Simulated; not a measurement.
Neutral bohrium inside a hard spherical wall (all orbitals vanish at R), configuration held at [Rn] 5f14 6d5 7s2 and not refilled when levels cross. Method: scalar-relativistic Kohn-Sham, LDA (Slater exchange, VWN5 correlation), spin-polarised, spherical densities, finite nucleus; open shells are filled with parallel spins first (spin-orbit coupling, left out, can overturn this in heavy ions); Fermi nuclear charge, rms radius 5.97 fm (estimated from 0.836 A^(1/3) + 0.57 fm); computed with a radial shooting solver on a logarithmic mesh with Libxc functionals. Eigenvalues in eV for spin up, with the zero of energy where the potential of the charges vanishes at infinity; a dash marks a level that is unbound or too diffuse for the functional's potential to be trusted. A positive occupied level is held by the wall or, in an anion where self-interaction has pushed it up, behind a barrier. The pressure on the wall is -dE/dV.

| R (bohr) | E (hartree) | kinetic (hartree) | e(6p) | e(5f) | e(7s) | e(6d) | e(7p, empty) | e(7d, empty) | pressure (GPa) |
|---|---|---|---|---|---|---|---|---|---|
| free | -41460.3866 | 52854.837 | -44.518 | -36.184 | -8.153 | -5.427 | -1.486 | - | 0 |
| 12 | -41460.3866 | 52854.837 | -44.516 | -36.182 | -8.152 | -5.426 | -1.461 | 2.026 | 0.000250 |
| 10 | -41460.3865 | 52854.839 | -44.503 | -36.169 | -8.141 | -5.414 | -1.383 | 2.891 | 0.00535 |
| 7 | -41460.3770 | 52854.926 | -44.121 | -35.773 | -7.834 | -5.076 | -0.452 | 6.837 | 0.617 |
| 5 | -41460.2407 | 52855.785 | -41.655 | -33.144 | -5.470 | -2.830 | 4.284 | 18.049 | 18.9 |
| 4 | -41459.7803 | 52858.070 | -37.362 | -28.374 | 0.036 | 1.543 | 13.887 | 35.474 | 131 |
| 3.5 | -41459.0897 | 52861.176 | -33.283 | -23.696 | 6.831 | 6.271 | 25.024 | 53.103 | 389 |
| 3 | -41457.4234 | 52868.397 | -26.400 | -15.738 | 20.951 | 15.136 | 46.808 | 84.350 | 1340 |

Time and hardware: 8 timed runs behind this took 0.44 to 0.51 s of wall time each (median 0.46 s), on one thread (processor not recorded).
